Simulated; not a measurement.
Reaction (formal hydrolysis of a B–N bond): `NCB(N)O` + H₂O → `NCB(O)O` + NH₃

Isolated molecules relaxed with PBE0-D4/def2-TZVP; ΔE leaves out vibrations. CCSD(T)/CBS is the MP2 limit (def2-TZVPP, def2-QZVPP) plus CCSD(T) − MP2 in def2-TZVPP, frozen cores. This one scheme is used for every species. DFT in def2-TZVPP. One conformer a species, not always the lowest.

(1) Is it downhill or uphill in electronic energy at CCSD(T)/CBS, and by how much? (Best estimate.)

(2) What do these levels give: PBE-D4, ωB97X-V, PBE, CCSD(T)/def2-TZVPP, HF/CBS(def2), MP2/CBS(def2)? (Best estimate.)

Largest T1 diagnostic among the species: 0.012.

## Answers

(1) The calculation gave: Downhill: ΔE = -6.2 kcal/mol.

(2) Computed: PBE-D4 -6.3, ωB97X-V -7.0, PBE -6.7, CCSD(T)/def2-TZVPP -7.0, HF/CBS(def2) -8.3, MP2/CBS(def2) -5.7 kcal/mol.

In def2-TZVPP, CCSD(T) changes the Hartree–Fock value by +1.4 kcal/mol (the triples alone add +0.1 kcal/mol) and MP2 changes it by +1.8 kcal/mol.

Wall-clock times of runs on species here: CCSD(T)/def2-TZVPP single point (4 runs), 0.3 s to 2.4 min each. They ran on 2 to 4 threads of various AMD EPYC and Arm Neoverse processors (where recorded). Some shared hosts; development build.
